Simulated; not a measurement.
Starting geometry of a relaxation: [H6NSi2]− (intended: bonds 6 H–Si, 2 N–Si), torsions set: Si1-N2-Si3-H7 = 120 deg, H4-Si1-N2-Si3 = 120 deg.

```xyz
9

Si     1.5137     0.3084     0.0078
N     -0.0280     0.2885    -0.6251
Si    -1.5463    -0.2219    -0.1648
H      2.4092    -0.4713    -0.8982
H      2.1908     1.6453     0.1379
H      1.7651    -0.2855     1.3638
H     -2.6295     0.8183    -0.0865
H     -1.4573    -0.7723     1.2193
H     -2.2179    -1.3094    -0.9542
```
Charge -1, spin multiplicity 1.

Method: PBE0/def2-TZVPD, restricted.

After 30 energy evaluations the energy has fallen by 3.25 kcal/mol and the intended bonds are there. The end point (Cs as it stopped, very nearly C2v): minimum. The set torsions now read 180, 61°.

Final geometry:
Bonds (Å): Si1–N2 1.643, Si1–H4 1.521, Si1–H5 1.513, Si1–H6 1.521, N2–Si3 1.643, Si3–H7 1.513, Si3–H8 1.521, Si3–H9 1.521; angles (°): N2–Si1–H4 117.3, N2–Si1–H5 113.4, N2–Si1–H6 117.3, H4–Si1–H5 102.4, H4–Si1–H6 101.9, H5–Si1–H6 102.4, Si1–N2–Si3 142.2, N2–Si3–H7 113.4, N2–Si3–H8 117.3, N2–Si3–H9 117.3, H7–Si3–H8 102.5, H7–Si3–H9 102.4, H8–Si3–H9 101.9.

Bonds are judged by distance (1.2 times the sum of covalent radii, 1.32 for bridging hydrogen, 1.5 where pieces are held stiffly; atoms across a flat four-ring of two O, N, S or halogen bridges, and doubly bridged s-block atoms, are not joined).
